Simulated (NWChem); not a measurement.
Program: NWChem. System: C$_{2}$H$_{4}$O$_{2}$Si, charge 0, spin multiplicity 1, at a geometry optimised with B3LYP/def2-SVP. The structure started from a generated list of species. Level: MP2/def2-TZVP, 9 core orbitals frozen.

NWChem printed:

```
             Northwest Computational Chemistry Package (NWChem) 7.3.0
             --------------------------------------------------------

                                NWChem Input Module
                                -------------------

 Scaling coordinates for geometry "geometry" by  1.889725989
 (inverse scale =  0.529177249)

 Turning off AUTOSYM since
 SYMMETRY directive was detected!

                             Geometry "geometry" -> ""
                             -------------------------

 Output coordinates in angstroms (scale by  1.889725989 to convert to a.u.)

  No.       Tag          Charge          X              Y              Z
 ---- ---------------- ---------- -------------- -------------- --------------
    1 C                    6.0000    -0.67081800     0.00000000    -1.26968100
    2 C                    6.0000     0.67081800     0.00000000    -1.26968100
    3 O                    8.0000     1.25594800     0.00000000    -0.01472700
    4 Si                  14.0000     0.00000000     0.00000000     1.12719500
    5 O                    8.0000    -1.25594800     0.00000000    -0.01472700
    6 H                    1.0000    -1.34449400     0.00000000    -2.12549300
    7 H                    1.0000     1.34449400     0.00000000    -2.12549300
    8 H                    1.0000     0.00000000    -1.22179000     1.97103100
    9 H                    1.0000     0.00000000     1.22179000     1.97103100

 Effective nuclear repulsion energy (a.u.)     232.3474604542

            Nuclear Dipole moment (a.u.)
            ----------------------------
        X                 Y               Z
 ---------------- ---------------- ----------------
     0.0000000000     0.0000000000     0.0000037795

      Symmetry information
      --------------------

 Group name             C2v
 Group number             16
 Group order               4
 No. of unique centers     5

      Symmetry unique atoms

     1    3    4    6    8


 Summary of "ao basis" -> "" (spherical)
 ------------------------------------------------------------------------------
       Tag                 Description            Shells   Functions and Types
 ---------------- ------------------------------  ------  ---------------------
 *                         def2-tzvp                  on all atoms

 Summary of "ao basis" -> "ao basis" (spherical)
 ------------------------------------------------------------------------------
[...]
     2   2 0 0    -29.124788      0.000000    122.322436
     2   1 1 0      0.000000      0.000000      0.000000
     2   1 0 1      0.000000      0.000000      0.000000
     2   0 2 0    -28.299972      0.000000     10.661561
     2   0 1 1     -0.000000      0.000000      0.000000
     2   0 0 2    -22.538242      0.000000    192.629907

                   NWChem MP2 Semi-direct Energy/Gradient Module
                   ---------------------------------------------

  Basis functions       =    185
  Molecular orbitals    =    185
  Frozen core           =      9
  Frozen virtuals       =      0
  Active alpha occupied =     14
  Active beta occupied  =     14
  Active alpha virtual  =    162
  Active beta virtual   =    162
  Use MO symmetry       = T
  Use skeleton AO sym   = T

  AO/Fock/Back tols     =   1.0D-09  1.0D-09  1.0D-09

 GA uses MA = F    GA memory limited = T

 Available:
  local mem=  1.15D+08
 global mem=  1.31D+08
 local disk=  0.00D+00
  mp2_memr nvloc                   162
  nvloc new                   162
   1 passes of  14:        5242880                     183173                 130285249.
   1 passes of  14: M    114678903           G      131003550           F     109436023.
  mp2_memr nvloc                   162
  nvloc new                   162
   2 passes of   7:        5242880                     126496                  65171877.
   2 passes of   7: M    114678903           G      131003550           F     109436023.

 Semi-direct pass number   1 of   2  for RHF alpha+beta  at       18.2s
  vrange nnbf                 16888
  mp2_eaftype                   248  avail_ma_in_mb                   999
 EAF : mp2_eaftype filesize         248   32585938.
  mp2_eaf for mointskh                    248
Node 0 wrote    153.2 Mb in      0.1 s     Agg I/O rate:  2049.3 Mb/s
 Done moints_semi at       60.2s
  mp2_eaftype                   248  avail_ma_in_mb                   751
 EAF : mp2_eaftype filesize         248   32585938.
  mp2_eaf for kh                   248
 Done maket at       61.3s
 Semi-direct pass number   2 of   2  for RHF alpha+beta  at       61.3s
  vrange nnbf                 16888
  mp2_eaftype                   248  avail_ma_in_mb                   751
 EAF : mp2_eaftype filesize         248   32585938.
  mp2_eaf for mointskh                    248
Node 0 wrote    153.2 Mb in      0.1 s     Agg I/O rate:  1701.9 Mb/s
 Done moints_semi at      102.5s
  mp2_eaftype                   248  avail_ma_in_mb                   751
 EAF : mp2_eaftype filesize         248   32585938.
  mp2_eaf for kh                   248
 Done maket at      103.7s
 Done multipass loop at      103.7s

          -------------------------------------------
          SCF energy                -516.870499784137
          Correlation energy          -0.882427523288
          Singlet pairs               -0.554587064142
          Triplet pairs               -0.327840459145
          Total MP2 energy          -517.752927307424
          -------------------------------------------

          ---------------------------------------------------
                    Spin Component Scaled (SCS) MP2
          Same spin pairs                     -0.218560306097
          Same spin scaling factor             0.333333333333
          Opposite spin pairs                 -0.663867217191
          Opposite spin scaling fact.          1.200000000000
          SCS-MP2 correlation energy          -0.869494095995
          Total SCS-MP2 energy              -517.739993880131
          ---------------------------------------------------

 -----------------------
 Performance information
 -----------------------

 Timer overhead =  1.99D-07 seconds/call

               Nr. of calls         CPU time (s)                 Wall time (s)                GFlops
             ---------------    -------------------     ------------------------------   -------------------
Name         Min   Avg   Max    Min     Avg     Max     Min     Avg     Max   Mx/calls   Min     Max     Sum
mp2: moin     2     2     2    83.     83.     83.      83.     83.     83.     42.      0.0     0.0     0.0
mp2: make     2     2     2    2.3     2.3     2.3      2.3     2.3     2.3     1.1      0.0     0.0     0.0
mp2: tota     1     1     1    86.     86.     86.      86.     86.     86.     86.      0.0     0.0     0.0

 The average no. of pstat calls per process was 5.00D+00
 with a timing overhead of 9.93D-07s

 Task  times  cpu:      103.7s     wall:      103.7s

 Total times  cpu:      103.7s     wall:      103.7s
```

Problem. Write an NWChem input that would produce this output.

Solution. Several could match; the one computed here: 
```
start mol
memory heap 200 mb stack 800 mb global 1000 mb
geometry units angstroms nocenter noautoz
  C     -0.670818     0.000000    -1.269681
  C      0.670818     0.000000    -1.269681
  O      1.255948     0.000000    -0.014727
  Si     0.000000     0.000000     1.127195
  O     -1.255948     0.000000    -0.014727
  H     -1.344494     0.000000    -2.125493
  H      1.344494     0.000000    -2.125493
  H      0.000000    -1.221790     1.971031
  H      0.000000     1.221790     1.971031
  symmetry group C2v
end
basis spherical
  * library def2-tzvp
end
scf
  rhf
  nopen 0
  maxiter 100
  thresh 1e-7
  semidirect memsize 60000000 filesize 0
end
mp2
  freeze core 9
end
task mp2 energy
```
